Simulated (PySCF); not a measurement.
The aim was a calculation of chloroform (CHCl$_{3}$), singlet, at a GFN2-xTB geometry with CASSCF(8,7)/6-31G* in PySCF.

The PySCF input:
```python
from pyscf import gto, scf, mcscf
import numpy

mol = gto.Mole()
mol.atom = '''
    C    -0.00102295    0.00710830    0.48100116
    H    -0.00334391    0.02323614    1.57233262
    Cl    0.00925814    1.67396575   -0.11215631
    Cl    1.44662035   -0.84673105   -0.07184825
    Cl   -1.45532076   -0.83111035   -0.07825071
'''
mol.basis = '6-31g*'
mol.verbose = 3
mol.build()

mf = scf.RHF(mol)
mf.kernel()
mc = mcscf.CASSCF(mf, 8, 7)
mc.fix_spin_(ss=0.0)
mc.kernel()
occ = numpy.linalg.eigvalsh(mc.fcisolver.make_rdm1(mc.ci, mc.ncas, mc.nelecas))[::-1]
ss = mc.fcisolver.spin_square(mc.ci, mc.ncas, mc.nelecas)[0]
print('natural occupations', occ.round(4), ' <S^2>', round(ss, 4))
```

It wrote (shortened):

```
converged SCF energy = -1416.86383461246
Traceback (most recent call last):
  File "input.py", line 20, in <module>
  File "site-packages/pyscf/mcscf/mc1step.py", line 870, in kernel
  File "site-packages/pyscf/mcscf/casci.py", line 875, in check_sanity
  File "site-packages/pyscf/mcscf/casci.py", line 825, in ncore
AssertionError
```

Problem. Why isn't this the intended calculation, and what should change?

Solution. The numbers of orbitals and electrons are swapped; PySCF takes orbitals first. The run stops with an error: `AssertionError`. Mend: CASSCF(mf, 7, 8).
```diff
 mf.kernel()
-mc = mcscf.CASSCF(mf, 8, 7)
+mc = mcscf.CASSCF(mf, 7, 8)
 mc.fix_spin_(ss=0.0)
```
The mended run converges to -1416.93210 Eh.
